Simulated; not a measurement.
H5AlSi2, SMILES `[AlH2][Si][SiH3]` (charge 0, multiplicity 3).

Cartesian coordinates (Å):
```xyz
8

Al     2.3558     0.4736     0.0435
Si     0.4483    -0.9649    -0.0206
Si    -1.8088    -0.4307    -0.2464
H      3.7924    -0.1733     0.2052
H      2.1430     2.0421    -0.0772
H     -2.5543    -0.8036     0.9863
H     -1.9757     1.0300    -0.4842
H     -2.4009    -1.1732    -1.3918
```
Charge 0, spin multiplicity 3.

Frozen-core energies in 6-31g from the program at a geometry from PBE0-D3(BJ)/def2-TZVP; the HF reference has <S^2> = 2.01 and the T1 diagnostic is 0.016.

```
level     energy (Ha)  difference from CCSDT(Q) (mHa)
--------  -----------  ------------------------------
HF         -822.49931                          162.70
MP2        -822.61618                           45.83
CCSD       -822.65788                            4.13
CCSD(T)    -822.66084                            1.17
CCSDT      -822.66186                            0.15
CCSDT(Q)   -822.66201                            0.00
```
